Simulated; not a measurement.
Reaction (redistribution): `CBN[SiH3]` + `C[CH](C)[InH2]` → `CBN[SiH2]C` + `C[CH2][InH2]`

Gas-phase electronic energies from the program, PBE0-D4/def2-TZVP geometries. CBS: MP2 limit from def2 TZ/QZ plus the TZ coupled-cluster correction, frozen cores. DFT in def2-TZVPP. B3LYP here is the variant with VWN-RPA as its local correlation; programs differ in this. HSE06 is defined as in plane-wave codes. Elements past krypton have def2 core potentials. For In outer-core shells are correlated without core-valence functions, which leaves a few kJ/mol of doubt a bond. One conformer a species, not always the lowest.

| level | ΔE (kcal/mol) | difference from CCSD(T)/CBS |
| --- | --- | --- |
| BLYP-D4 | -12.8 | -0.3 |
| r2SCAN-D4 | -13.9 | -1.4 |
| B97M-V | -14.0 | -1.5 |
| r2SCANh-D4 | -13.9 | -1.4 |
| r2SCAN0-D4 | -14.0 | -1.5 |
| ωB97X-V | -13.2 | -0.7 |
| PBE | -13.3 | -0.8 |
| r2SCAN | -13.8 | -1.3 |
| B3LYP | -13.5 | -1.0 |
| r2SCAN0 | -13.9 | -1.4 |
| HSE06 | -13.6 | -1.1 |
| MP2/def2-SVP | -10.2 | 2.3 |
| CCSD/def2-SVP | -9.9 | 2.6 |
| MP2/def2-TZVPP | -12.5 | 0.0 |
| CCSD(T)/def2-TZVPP | -12.5 | 0.0 |
| HF/CBS(def2) | -13.2 | -0.7 |
| CCSD(T)/CBS | -12.5 | 0 |

Largest T1 diagnostic among the species: 0.012.

At CCSD(T), def2-SVP lies +2.9 kcal/mol from the extrapolated value and def2-TZVPP +0.0 kcal/mol. Leaving LDA and LC-ωPBE aside and taking each functional with its dispersion term where it has one, the values, not all of them listed here, spread over 1.4 kcal/mol, from B97M-V to revPBE-D4. LDA lies +0.8 kcal/mol from PBE without D4.

CCSD(T)/CBS has its own doubt, a few kJ/mol and more with outer-core shells, so smaller differences from it don't rank the levels.

Wall-clock times of runs on species here (10 to 15 atoms): revPBE-D4/def2-TZVPP single point (4 runs), 1.6 to 4.9 s each on 2 to 4 threads; CCSD(T)/def2-TZVPP single point (4 runs), 34 s to 13 min each on 2 to 4 threads, plus one NVIDIA H100 GPU for one of the runs. The processor was Arm Neoverse V2 (where recorded). Some hosts and some GPUs were shared, so the times are rough. The program was a development build.
